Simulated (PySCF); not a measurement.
C₂H₆Al₂F₄O₂, neutral, multiplicity 1.

```xyz
16

Al     0.0000     0.0000     1.3799
Al     0.0000     0.0000    -1.3799
O     -0.3989    -1.1388     0.0000
C     -0.4220    -2.5723     0.0000
H      0.0985    -2.9447     0.8940
H     -1.4633    -2.9255     0.0000
H      0.0985    -2.9447    -0.8940
F      1.2874    -0.5975     2.2462
F     -1.2874     0.5975     2.2462
O      0.3989     1.1388     0.0000
C      0.4220     2.5723     0.0000
H     -0.0985     2.9447    -0.8940
H     -0.0985     2.9447     0.8940
H      1.4633     2.9255     0.0000
F      1.2874    -0.5975    -2.2462
F     -1.2874     0.5975    -2.2462
```
Charge 0, spin multiplicity 1.

Geometry optimised at B3LYP-D3(BJ)/def2-SVP. The isomer is the one that the SMILES or the coordinates give; other isomers of the formula were not compared. The values are those of a single conformer.

All values below come from PBE/pcSseg-1 in PySCF. Non-relativistic, no solvent.

### Question
Give the absolute GIAO shielding of each atom: isotropic value and principal components (ppm). (The exact figures need the calculation; the answer reports its results.)

### Answer

```
atom  σ(iso)    σ11    σ22    σ33   span
----  ------  -----  -----  -----  -----
Al1    503.4  454.7  496.4  559.1  104.4
Al2    503.4  454.7  496.4  559.1  104.4
O3     314.3  291.4  315.1  336.3   44.9
C4     123.1   88.8   97.7  182.7   93.9
H5      27.3   22.4   25.4   34.2   11.8
H6      27.4   22.9   24.4   34.8   11.9
H7      27.3   22.4   25.4   34.2   11.8
F8     378.5  327.7  355.5  452.2  124.5
F9     378.5  327.7  355.5  452.2  124.5
O10    314.3  291.4  315.1  336.3   44.9
C11    123.1   88.8   97.7  182.7   93.9
H12     27.3   22.4   25.4   34.2   11.8
H13     27.3   22.4   25.4   34.2   11.8
H14     27.4   22.9   24.4   34.8   11.9
F15    378.5  327.7  355.5  452.2  124.5
F16    378.5  327.7  355.5  452.2  124.5
```
